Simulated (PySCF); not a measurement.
C₆ coefficients of unlike pairs at PBE

Calculated with PySCF 2.14 from the dipole response of each species, C₆(A,B) = (3/π) ∫ α_A(iu) α_B(iu) du, in atomic units, from isotropic polarisabilities. For ions this is the dispersion term alone; charge-induced terms of lower order in 1/R come first.

```tsv
species	configuration	basis	relativity	α (bohr³)	C₆ (like pair)
Cu²⁺	[Ar] 3d9 (2D)	aug-cc-pVTZ-PP with one added diffuse shell each of s, p, d, f, g type with ECP10MDF (7s7p6d4f3g)	core potential	3.167	8.555
At²⁺	[Xe] 4f14 5d10 6s2 6p3 (4S)	aug-cc-pwCVTZ-DK3 (11s10p8d5f1g)	spin-free X2C	15.97	132.2
Ni³⁺	[Ar] 3d7 (4F)	aug-cc-pwCVTZ (10s9p7d4f3g)	none	1.737	4.134
Cl²⁺	[Ne] 3s2 3p3 (4S)	aug-cc-pVQZ-DK (7s6p4d3f2g)	spin-free X2C	5.818	20.74
```

(1) Estimate C₆ for Cl²⁺ with Ni³⁺.

No spin-orbit coupling is included, so At²⁺, close to jj coupling, stand for model states.

The other pairs:

| pair | C₆ |
| --- | --- |
| Ni³⁺, At²⁺ | 21.34 |
| At²⁺, Cu²⁺ | 32.55 |
| Cl²⁺, Cu²⁺ | 12.87 |
| Cl²⁺, At²⁺ | 52.19 |
| Ni³⁺, Cu²⁺ | 5.864 |

Answers

(1) The integral gives 8.437. The combination rule 2 C_A C_B / (C_A α_B/α_A + C_B α_A/α_B) gives 8.556 and the geometric mean 9.260.
